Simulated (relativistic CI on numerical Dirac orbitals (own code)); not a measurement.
Slater and spin-orbit integrals, Ra XX

Computed by Dirac-Coulomb-Breit CI, separate exchange-only KLI orbitals for each configuration, QED by a radiative potential, unscaled Slater integrals (own radial code, finite nucleus).

Slater integrals F^k, G^k are unscaled and averaged over j, outside the closed core [Kr] 4d10 4f14; ζ comes from projecting the Hamiltonian with its Breit term on Σ l·s of the shell.

- 5s2 5p6 5d: ζ(5d) = 24768 cm⁻¹; <r>(5d) = 0.8546, <r^2>(5d) = 0.8191 (bohr units).
- 5s2 5p6 5f: ζ(5f) = 3232.4 cm⁻¹; <r>(5f) = 0.9865, <r^2>(5f) = 1.102 (bohr units).
- 5s2 5p5 5d2: ζ(5p) = 246400, F^2(5d,5d) = 123420, F^4(5d,5d) = 85226, F^2(5p,5d) = 128240, G^1(5p,5d) = 159050, G^3(5p,5d) = 101500, ζ(5d) = 24936 cm⁻¹; <r>(5p) = 0.7637, <r^2>(5p) = 0.6519, <r>(5d) = 0.8535, <r^2>(5d) = 0.8171 (bohr units).

**Question.** Give the Racah parameters of the d shell in 5s2 5p5 5d2.

**Answer.** B = F²/49 − 5F⁴/441 = 1552 cm⁻¹ and C = 35F⁴/441 = 6764 cm⁻¹.

In this model ζ of a weakly bound d, f or g electron outside closed shells comes out too small, for d by up to a factor of two or three and at times with the wrong sign; that of an outer p electron is too small as well.

Averages of the first 10 configurations, taken without configuration mixing, which lowers the lowest level and can move excited configurations by several eV; other configurations of the list can lie among them:

```
Configuration  Parity  States  Average energy above the lowest level (eV)
   5s2 5p6 5d    even      10                                         5.8
   5s2 5p6 5f     odd      14                                       117.4
  5s2 5p5 5d2     odd     270                                       114.5
   5s2 5p6 6s    even       2                                       101.6
   5s 5p6 5d2    even      90                                       208.9
   5s2 5p6 5g    even      18                                       205.0
5s2 5p5 5d 5f    even     840                                       225.2
   5s2 5p6 6p     odd       6                                       137.9
   5s2 5p6 6d    even      10                                       184.9
 5s 5p6 5d 5f     odd     280                                       320.0
```

Timing: the run behind this took 2.9 s (wall time) on one thread of Intel Xeon Platinum 8375C (Ice Lake). The host was shared with other jobs.
